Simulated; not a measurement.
Ionisation ladder of copper, from Cu to Cu21+. Each ion is in the ground configuration listed by NIST, and IE = E(next ion) - E(this ion). Method: scalar-relativistic Kohn-Sham, PBE, spin-polarised, spherical densities, finite nucleus; open shells are filled with parallel spins first; Fermi nuclear charge, rms radius 3.8823 fm; computed with a radial shooting solver on a logarithmic mesh with Libxc functionals.

| species | configuration | E (hartree) | IE, Delta-SCF (eV) | -e(HOMO) (eV) | HOMO | <r> HOMO (bohr) | IE, NIST (eV) | kind | error (eV) |
|---|---|---|---|---|---|---|---|---|---|
| Cu | [Ar] 3d10 4s1 | -1654.85043 | 8.382 | 4.894 | 3d down | 1.03 | 7.726 | exp. | +0.656 |
| Cu+ | [Ar] 3d10 | -1654.54239 | 21.070 | 13.659 | 3d | 1.01 | 20.292 | exp. | +0.778 |
| Cu2+ | [Ar] 3d9 | -1653.76807 | 38.125 | 29.078 | 3d down | 0.928 | 36.84 | exp. | +1.284 |
| Cu3+ | [Ar] 3d8 | -1652.36700 | 58.002 | 47.643 | 3d down | 0.864 | 57.38 | semi-emp. | +0.622 |
| Cu4+ | [Ar] 3d7 | -1650.23547 | 80.220 | 68.757 | 3d down | 0.814 | 80 | semi-emp. | +0.420 |
| Cu5+ | [Ar] 3d6 | -1647.28744 | 104.45 | 92.031 | 3d down | 0.773 | 103 | semi-emp. | +1.5 |
| Cu6+ | [Ar] 3d5 | -1643.44895 | 138.93 | 124.92 | 3d up | 0.723 | 139 | semi-emp. | -0.1 |
| Cu7+ | [Ar] 3d4 | -1638.34334 | 168.15 | 153.26 | 3d up | 0.694 | 166 | theory | +2.1 |
| Cu8+ | [Ar] 3d3 | -1632.16403 | 199.04 | 183.34 | 3d up | 0.668 | 198 | theory | +1.0 |
| Cu9+ | [Ar] 3d2 | -1624.84956 | 231.49 | 215.03 | 3d up | 0.645 | 232.2 | semi-emp. | -0.7 |
| Cu10+ | [Ar] 3d1 | -1616.34260 | 265.38 | 248.23 | 3d up | 0.625 | 265.3 | exp. | 0.0 |
| Cu11+ | [Ar] | -1606.59008 | 368.23 | 351.57 | 3p | 0.638 | 367 | semi-emp. | +1.2 |
| Cu12+ | [Ne] 3s2 3p5 | -1593.05802 | 401.88 | 385.08 | 3p down | 0.627 | 401.0 | semi-emp. | +0.9 |
| Cu13+ | [Ne] 3s2 3p4 | -1578.28918 | 435.55 | 418.82 | 3p down | 0.617 | 436 | semi-emp. | -0.5 |
| Cu14+ | [Ne] 3s2 3p3 | -1562.28307 | 481.22 | 463.16 | 3p up | 0.605 | 483 | semi-emp. | -1.9 |
| Cu15+ | [Ne] 3s2 3p2 | -1544.59853 | 517.64 | 499.48 | 3p up | 0.596 | 519 | semi-emp. | -1.1 |
| Cu16+ | [Ne] 3s2 3p1 | -1525.57553 | 553.95 | 535.93 | 3p up | 0.587 | 553 | semi-emp. | +1.2 |
| Cu17+ | [Ne] 3s2 | -1505.21823 | 632.26 | 615.33 | 3s | 0.589 | 633 | semi-emp. | -0.2 |
| Cu18+ | [Ne] 3s1 | -1481.98299 | 673.09 | 655.88 | 3s up | 0.582 | 670.61 | semi-emp. | +2.5 |
| Cu19+ | [Ne] | -1457.24726 | 1696.8 | 1643.4 | 2p | 0.202 | 1691 | semi-emp. | +6.3 |
| Cu20+ | [He] 2s2 2p5 | -1394.89270 | 1804.6 | 1750.9 | 2p down | 0.199 | 1800 | semi-emp. | +4.6 |
| Cu21+ | [He] 2s2 2p4 | -1328.57504 | 1912.1 | 1858.8 | 2p down | 0.196 | 1918 | semi-emp. | -5.9 |

Reference values: NIST Atomic Spectra Database (exp. = measured, semi-emp. = semi-empirical, theory = theoretical value adopted there). Errors are taken from the NIST values before rounding. The ionisation energy per charge of the ion left behind rises most, in proportion, at Cu19+ ([Ne]), from 35.426 to 84.838 eV. Against the entries that are not theoretical the mean signed error is +1.0 % and the largest +8.5 %. Open shells are spherical and high-spin; term and fine-structure splittings are not resolved.

Time and hardware: 23 timed runs behind this needed 0.08 to 0.22 s of wall time each (median 0.12 s), on one thread (processor not recorded).
